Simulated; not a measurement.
Problem. Isoelectronic series with 60 electrons, all held in the configuration [Xe] 4f4 6s2, which need not be the ground one along the series. Calculated with a radial shooting solver on a logarithmic mesh with Libxc functionals: scalar-relativistic Kohn-Sham, PBE, spin-polarised, spherical densities, finite nucleus; open shells are filled with parallel spins first (spin-orbit coupling, left out, can overturn this in heavy ions); Fermi nuclear charge, rms radius of each element as measured or else 0.836 A^(1/3) + 0.57 fm. Total energies (hartree) and orbital eigenvalues (eV) (* marks an orbital that is empty in some or all of the ions):

ion    E (hartree)   4f down*      4f up    6s down      6s up    5p down
Nd      -9623.5531    -0.0836    -2.5559    -3.3835    -3.5721   -21.1734
Er8+   -13059.6985  -190.2257  -195.0063   -88.4813   -88.9039  -162.3800
Os16+  -17125.2715  -512.5527  -519.0167  -237.6532  -238.2914  -390.1023
Po24+  -21865.5342  -950.1009  -958.1295  -446.3474  -447.1955  -697.0469
Fm40+  -33644.4519  -2156.875  -2167.881  -1050.884  -1052.181  -1549.443
Hs48+  -40892.0868  -2923.355  -2935.807  -1456.984  -1458.533  -2098.608
Lv56+  -49260.3210  -3797.577  -3811.454  -1943.724  -1945.544  -2733.474

Estimate the row of U32+.

Solution. E (hartree) -27342.6024; 4f down* -1498.800; 4f up -1508.335; 6s down -716.0992; 6s up -717.1648; 5p down -1083.021.

Cost: 8 timed runs behind this needed 0.27 to 0.29 s of wall time each (median 0.28 s), on one thread (processor not recorded).
